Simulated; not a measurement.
Basis-set series for C3H9InSe3. Total charge 0; spin multiplicity 1. In: def2 effective core potential. The bonds changed during the relaxation, so this is another structure than the one it started from. Geometry: relaxed with PBE0-D4/def2-TZVP. It is one conformer, not always the lowest.

```xyz
16

C    -1.681   -0.597    1.095
Se   -1.962   -1.567   -0.569
In    1.547   -2.868   -0.047
Se   -0.210   -0.794   -1.879
C    -0.677    1.090   -2.048
Se    1.981   -1.207    1.980
C     2.041    0.501    1.010
H    -0.690   -0.806    1.502
H    -1.839    0.468    0.936
H    -2.447   -0.976    1.775
H     0.061    1.526   -2.722
H    -1.674    1.175   -2.477
H    -0.623    1.582   -1.080
H     1.048    0.948    0.989
H     2.400    0.367   -0.009
H     2.724    1.159    1.545
```

```tsv
functional	basis	functions	energy (Eh)	HOMO (eV)	LUMO (eV)
PBE0-D4	def2-TZVPP	413	-7513.66985	-5.59	-1.57
PBE0-D4	def2-QZVPP	790	-7513.82968	-5.60	-1.59
ωB97M-V	def2-TZVPP	413	-7514.11658	-7.51	-0.05
ωB97M-V	def2-QZVPP	790	-7514.27195	-7.53	-0.11
```

Give the rows for def2-SVP. (Estimate.)

The program gave:
```json
{"functional": "PBE0-D4", "basis": "def2-SVP", "functions": "209", "energy (Eh)": "-7512.64530", "HOMO (eV)": "-5.52", "LUMO (eV)": "-1.46"}
{"functional": "ωB97M-V", "basis": "def2-SVP", "functions": "209", "energy (Eh)": "-7513.08544", "HOMO (eV)": "-7.42", "LUMO (eV)": "0.15"}
```

Scalar relativity is left out up to krypton.

Wall times of runs on this molecule (16 atoms): PBE0-D4/def2-TZVPP single point, 2.4 s on one NVIDIA H100 GPU, with 4 threads; wB97M-V/def2-TZVPP single point, 5.5 s on one NVIDIA H100 GPU, with 4 threads; PBE0-D4/def2-SVP single point, 6.5 s on 4 threads; PBE0-D4/def2-TZVP vibrational analysis, 2.5 min on one NVIDIA H100 GPU, with 4 threads. The processor was AMD EPYC 7R13. The hosts and some GPUs were shared, and the program was a development build.
